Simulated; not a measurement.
The antimony ion Sb3+, 48 electrons, occupied as [Kr] 4d10 5s2. Calculated with a radial shooting solver on a logarithmic mesh with Libxc functionals: Dirac Kohn-Sham, BLYP, spin-unpolarised, spherical densities, point nucleus; speed of light set to 102.777 atomic units (0.75 times the physical value, a model run).

Normalised radial functions P(r) = r R(r) (large component), r in bohr:

r	3d5/2	4p1/2
0.002991	0.0001	0.0194
0.003957	0.0003	0.0276
0.005236	0.0006	0.0396
0.006873	0.0012	0.0568
0.009094	0.0028	0.0825
0.01203	0.0060	0.1194
0.01592	0.0129	0.1708
0.0209	0.0267	0.2364
0.02765	0.0549	0.3180
0.03658	0.1094	0.4027
0.04841	0.2091	0.4645
0.06354	0.3729	0.4603
0.08407	0.6332	0.3363
0.1112	0.9890	0.0586
0.1472	1.3920	-0.3272
0.1932	1.7177	-0.6462
0.2556	1.8299	-0.6734
0.3382	1.6140	-0.2408
0.4475	1.1309	0.5065
0.5921	0.5975	1.1343
0.7771	0.2303	1.2638
1.028	0.0562	0.9240
1.361	0.0080	0.4588
1.8	0.0006	0.1508
2.363	0.0000	0.0319
3.126	0.0000	0.0035
4.137	0.0000	0.0002
5.473	0.0000	0.0000

3d5/2: eigenvalue -531.42 eV, 0 radial nodes, <r> = 0.308 bohr, 90 % of the charge inside 0.485 bohr. 4p1/2: eigenvalue -144.75 eV, 2 radial nodes at r = 0.116, 0.373 bohr, <r> = 0.805 bohr, 90 % of the charge inside 1.18 bohr.

The run behind this took 0.09 s of wall time on one thread (processor not recorded).
